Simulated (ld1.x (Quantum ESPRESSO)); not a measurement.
**polonium (Po): one change to a TM potential, before and after**

* Element: Po (Z = 84)
* Generator: ld1.x (Quantum ESPRESSO) 7.5
* Type: norm-conserving Troullier–Martins (Kleinman–Bylander form)
* Functional: PBEsol
* Relativity: fully relativistic
* Frozen core: [Xe] 4f14 5d10
* Valence charge: 6
* Reference configuration: 6s2 6p3 (charge +1)
* Partial waves: 6s (bound): rc 1.70 bohr; 6p (bound): rc 1.75 bohr; 6d channel at 0.35 Ry: rc 1.65 bohr
* Local potential: all-electron potential smoothed inside 1.60 bohr (lloc = -1)
* Core correction: a·sin(br)/r model core inside 1.40 bohr

Open shells are filled in proportion to 2j + 1 (rel_dist='average').

Change: all radii but the core radius scaled by about 1.09 (s 1.86, p 1.90, d 1.80 bohr); local potential all-electron potential smoothed inside 1.74 bohr (lloc = -1).

Cutoffs: the cutoffs (Ry, on a coarse ladder) from which the occupation-weighted sum of valence levels, in a spherical-Bessel basis at the reference potential, stays within 10 and 1 mRy of its value at 400 Ry; they do not see the model core or the augmentation charge, which bear on the density cutoff. Errors are all-electron minus pseudo energies relative to the spin-unpolarised reference configuration.

Problem. How do hardness, ghosts and transferability respond?

Solution. The potential gets softer (40 Ry and 90 Ry → 30 Ry and 55 Ry); both files keep a bound ghost (d, p, s); of the 7 tests that both files solve, the error grows in 1 and shrinks in 6 by more than 15 % and 0.3 meV (median size 29.2 → 11.9 meV). A larger radius leaves more room for a smooth pseudo-wave, so fewer plane waves are needed.

```tsv
quantity	base	changed
cutoff, loose	40 Ry	30 Ry
cutoff, tight	90 Ry	55 Ry
loose cutoff by channel (10 mRy a level)	s 25 Ry, p 35 Ry	s 25 Ry, p 12 Ry
bound ghosts	s, d3/2, d5/2, p3/2, p1/2	d3/2, d5/2, s, p3/2
error for 6s2 6p4, meV [ΔE -9.43 eV]	-31	+12
error for 6s2 6p2, meV [ΔE 17.25 eV]	-29	+16
error for 6s2 6p1, meV [ΔE 43.06 eV]	-121	+47
error for 6s0 6p6, meV [ΔE 13.29 eV]	-54	-33
error for 6s1 6p5, meV [ΔE 1.78 eV]	-9.1	-11
error for 6s1 6p4, meV [ΔE 11.90 eV]	-28	+1.3
error for 6s2 6p3.5, meV [ΔE -5.64 eV]	-7.6	+3.3
```

 A true bound ghost makes a file unfit for plane-wave use even where its test errors are small: the radial tests pick states by their node count and pass the ghost by.

Two timed runs behind this needed 2.1 s of wall time each, on one thread (processor not recorded).
